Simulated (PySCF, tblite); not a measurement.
Isomers of C5H7ClO, one GFN2-xTB conformer each. Single-point energies are computed at PBE0/pcSseg-1 (PySCF, gas phase, no added dispersion term), electronic only.

```csv
SMILES,GFN2-xTB relative energy (kcal/mol)
C[C@@H]1C[C@@H]1C(=O)Cl,0.0
CC(C)(Cl)C=C=O,6.9
```

Conformers: `[CH3:1][C@@H:2]1[CH2:3][C@@H:4]1[C:5](=[O:6])[Cl:7]` with C3–C4–C5–O6 -24°; `[CH3:1][C:2]([CH3:3])([Cl:4])[CH:5]=[C:6]=[O:7]` with C1–C2–C5–C6 -19°.

Q: What does PBE0/pcSseg-1 give for the same structures?

A: 
```json
{"SMILES": "C[C@@H]1C[C@@H]1C(=O)Cl", "PBE0/pcSseg-1 E (Eh)": "-729.64055", "PBE0/pcSseg-1 (kcal/mol)": "0.0", "GFN2-xTB (kcal/mol)": "0.0", "point group": "C1"}
{"SMILES": "CC(C)(Cl)C=C=O", "PBE0/pcSseg-1 E (Eh)": "-729.62833", "PBE0/pcSseg-1 (kcal/mol)": "7.7", "GFN2-xTB (kcal/mol)": "6.9", "point group": "C1"}
```

Both levels put the same isomer lowest. As drawn, the lower has a three-membered ring, which the higher lacks; the higher has cumulated double bonds and a C=C bond outside aromatic rings, which the lower lacks.

Q: Which frontier levels, dipoles and rotational constants go with these structures?

A: 
| SMILES | HOMO (eV, PBE0/pcSseg-1) | LUMO (eV) | dipole (D) | A, B, C (MHz) |
| --- | --- | --- | --- | --- |
| C[C@@H]1C[C@@H]1C(=O)Cl | -8.38 | -1.00 | 3.50 | 4222, 1344, 1254 |
| CC(C)(Cl)C=C=O | -7.09 | -1.35 | 2.27 | 3314, 1412, 1271 |

Q: What happens when harmonic zero-point energies from GFN2-xTB frequencies are added?

A: 
```csv
SMILES,ZPE (kcal/mol),electronic (kcal/mol),with ZPE (kcal/mol)
C[C@@H]1C[C@@H]1C(=O)Cl,68.0,0.0,0.0
CC(C)(Cl)C=C=O,66.6,7.7,6.3
```

The zero-point energies span 1.4 kcal/mol. The order is unchanged.

Wall time of the runs with 14 atoms in the input, where recorded: PBE0/pcSseg-1 NMR shielding in PySCF (2 runs), 18 to 24 s each. They ran on one thread of Arm Neoverse V1 (where recorded). Some hosts were shared with other jobs.
